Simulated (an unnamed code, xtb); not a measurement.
C3H9PSi: which of two isomers lies lower

We compare X, `C[Si]1(P)CC1`, a singlet, with Y, `C=C(C)[SiH2]P`, a singlet. Both are isolated molecules in the gas phase, relaxed with B3LYP-D3(BJ)/def2-SVP; the shapes shown needn't be the lowest conformers.

X (Å):

```xyz
14

C    -0.5547    2.1081    0.4884
C     2.3916    0.7933    0.2672
C     1.5660    0.0388   -0.8064
P     1.6663    3.2954   -2.0506
Si    1.0139    1.7957   -0.4972
H    -0.7192    1.2820    1.1985
H    -1.4316    2.1761   -0.1746
H    -0.4834    3.0476    1.0587
H     1.4864    4.4359   -1.2054
H     0.3721    3.4287   -2.6465
H     3.4337    1.0169    0.0135
H     2.2811    0.4424    1.3002
H     2.0883   -0.2132   -1.7359
H     0.9379   -0.7845   -0.4458
```

Y (Å):

```xyz
14

C    -0.1414   -0.9677   -1.6462
C    -0.3333   -0.7597   -0.3336
C    -1.1583    0.3908    0.1891
P     1.8526   -0.6654    2.2400
Si    0.4702   -1.9122    0.9181
H    -0.5834   -0.3069   -2.4028
H     0.4598   -1.8016   -2.0219
H    -1.5590    1.0108   -0.6285
H    -2.0076    0.0278    0.7936
H    -0.5614    1.0391    0.8535
H     1.1721   -3.0175    0.2033
H    -0.5570   -2.4939    1.8347
H     2.8830   -0.5797    1.2527
H     2.4328   -1.7999    2.8890
```

Problem. Which of the two would you expect CCSD(T)/def2-SVP + ΔMP2/def2-TZVPP electronic energies to favour?

Solution. Too close to call at this level: CCSD(T)/def2-SVP + ΔMP2/def2-TZVPP gives E(Y) − E(X) = −0.01 kcal/mol.

The same difference at several levels:

| level | geometry | E(Y) − E(X) (kcal/mol) | departure from the last row (kcal/mol) | job, with rough time for the two |
| --- | --- | --- | --- | --- |
| GFN2-xTB | GFN2-xTB | −20.99 | −20.98 | optimisation |
| HF/STO-3G | GFN2-xTB | +3.78 | +3.78 | single point, 0.9 s |
| r2SCAN-D4/def2-SVP | GFN2-xTB | +2.52 | +2.53 | single point, 6 s |
| B3LYP-D3(BJ)/def2-SVP | B3LYP-D3(BJ)/def2-SVP | −3.23 | −3.23 | optimisation, 2.1 min |
| HF/def2-SVP | B3LYP-D3(BJ)/def2-SVP | −8.10 | −8.09 | part of the CCSD(T) run |
| MP2/def2-SVP | B3LYP-D3(BJ)/def2-SVP | −0.45 | −0.44 | part of the CCSD(T) run |
| CCSD(T)/def2-SVP | B3LYP-D3(BJ)/def2-SVP | −3.71 | −3.70 | single point |
| CCSD(T)/def2-SVP + ΔMP2/def2-TZVPP | B3LYP-D3(BJ)/def2-SVP | −0.01 |  | single point, 72 s |

As drawn, Y has 1 C=C, 2 Si–H in place of 2 C–Si, 2 C–H. Structure X has a 3-membered ring, Y no ring.

The largest departure from CCSD(T)/def2-SVP + ΔMP2/def2-TZVPP is that of GFN2-xTB, 20.98 kcal/mol. The last row adds to CCSD(T) the change of the MP2 difference between the two basis sets, here +3.70 kcal/mol, a large step that makes the value less sure.

With thermal terms from frequencies at re-optimised GFN2-xTB minima (ideal gas, soft modes damped towards free rotors, one conformer each, 298.15 K, 1 atm): on the last row, ΔE + ΔZPE = −3.31, ΔH = −3.23, ΔG = −3.04 kcal/mol.

The correlated steps freeze 13 core orbitals. Programs: unnamed code, xtb 6.7.1; the last row on 2 threads of Intel(R) Xeon(R) Processor @ 2.70GHz on a shared host.
